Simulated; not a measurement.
Results of a calculation; reference values are marked as such.
Mean orbital radii <r> (bohr) of the protactinium ion Pa79+, [Ne] 3s2, at several levels of relativity; Dirac values are averaged over j with weights 2j + 1. Spin-unpolarised spherical Kohn-Sham, BLYP, point nucleus unless stated (finite: rms radius 5.6995 fm), a radial shooting solver on a logarithmic mesh with Libxc functionals. A level marked "c x" has the speed of light scaled by that factor.

1s: non-rel. 0.01661; scalar-rel., finite nucleus 0.01387; Dirac 0.01385; Dirac, finite nucleus 0.01387; change of magnitude, last against first (%) -16.48
2s: non-rel. 0.06858; scalar-rel., finite nucleus 0.05758; Dirac 0.05672; Dirac, finite nucleus 0.05678; change of magnitude, last against first (%) -17.20
2p: non-rel. 0.05778; scalar-rel., finite nucleus 0.05326; Dirac 0.05244; Dirac, finite nucleus 0.05244; change of magnitude, last against first (%) -9.24
3s: non-rel. 0.1589; scalar-rel., finite nucleus 0.1394; Dirac 0.1384; Dirac, finite nucleus 0.1385; change of magnitude, last against first (%) -12.89

Run times: 4 timed runs behind this took 0.06 to 0.07 s of wall time each, on one thread (processor not recorded).
